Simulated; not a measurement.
Mg, configuration [He] 2p6 3s2 4s2 (not the ground configuration).

Method: scalar-relativistic Kohn-Sham, BLYP, spin-polarised, spherical densities, point nucleus; computed with a radial shooting solver on a logarithmic mesh with Libxc functionals.

Energy parts (eV):
| part | energy |
|---|---|
| total | -5257.593 |
| kinetic | 5264.969 |
| electron-nucleus | -12301.771 |
| Hartree | 2183.492 |
| exchange-correlation | -404.283 |

Orbitals (lengths in bohr, moments of r in powers of bohr; r(90%) holds 90 % of the orbital's charge):
orbital  occ.  eigenvalue (eV)    <r^2>  r(90%)
1s          2        -1314.074  0.02293   0.233
2p          6         -87.1742   0.4842    1.04
3s          2         -16.1124    5.383    3.23
4s          2          -2.3990    40.75    8.72

The highest occupied level is 4s at -2.399 eV. The density falls to 0.001 e/bohr^3 at r = 5.87 bohr. Summed over all electrons, <r^2> = 95.22 bohr^2, which gives a Langevin (diamagnetic) susceptibility term of -75.4 x 10^-6 cm^3/mol.

Timing: the calculation behind this took 0.16 s on one thread (processor not recorded).
